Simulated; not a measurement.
Species: the platinum ion Pt+. Configuration: [Kr] 4d10 4f14 5s2 5p5 5d9 6d1 (not the ground configuration). Calculated with a radial shooting solver on a logarithmic mesh with Libxc functionals: Dirac Kohn-Sham, RPBE, spin-unpolarised, spherical densities, finite nucleus; open shells fill j = l - 1/2 first; Fermi nuclear charge, rms radius 5.427 fm.

X-ray form factor f0, the Fourier transform of the density (f0(0) = 77):

| sin(theta)/lambda (1/angstrom) | f0 (electrons) |
|---|---|
| 0.05 | 75.678 |
| 0.1 | 73.024 |
| 0.15 | 69.834 |
| 0.2 | 66.165 |
| 0.25 | 62.317 |
| 0.3 | 58.573 |
| 0.4 | 51.860 |
| 0.5 | 46.270 |
| 0.6 | 41.579 |
| 0.8 | 33.954 |
| 1 | 27.935 |
| 1.25 | 22.345 |
| 1.5 | 18.642 |
| 2 | 14.600 |

The calculation behind this took 0.27 s on one thread (processor not recorded).
